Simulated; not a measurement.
Reactions of BF$_{2}$I, SMILES `FB(F)I`.

Computed with an electronic-structure code on PBE0-D4/def2-TZVP structures; ΔE is electronic, products minus reactants. CCSD(T)/CBS adds triple-zeta CCSD(T) − MP2 to the extrapolated MP2 energy (def2 sets, frozen cores). This one scheme is used for every species. Functionals use def2-TZVPP. def2 core potentials past Kr. For I outer-core shells are correlated without core-valence functions, which leaves a few kJ/mol of doubt a bond. One conformer a species, not always the lowest.

| reaction | B2PLYP (kJ/mol) | CCSD(T)/CBS(def2) (kJ/mol) |
| --- | --- | --- |
| `FB(F)I` + ethanol → `CCOB(F)F` + HI | -90 | -87 |
| `FB(F)I` + silanol → `O[SiH2]B(F)F` + HI | 74 | 73 |
| `FB(F)I` + `C#N` → `N#CB(F)F` + HI | 15 | 20 |
| `FB(F)I` + `N[SiH3]` → `FB(F)N[SiH3]` + HI | -69 | -67 |

Largest T1 diagnostic: 0.014, for `N#CB(F)F`.

Wall-clock times of runs on species here: PBE0-D4/def2-TZVP vibrational analysis (10 runs), 3.6 s to 4.2 min each. They ran on 2 to 4 threads of various Arm Neoverse processors (where recorded). Some shared hosts; development build.
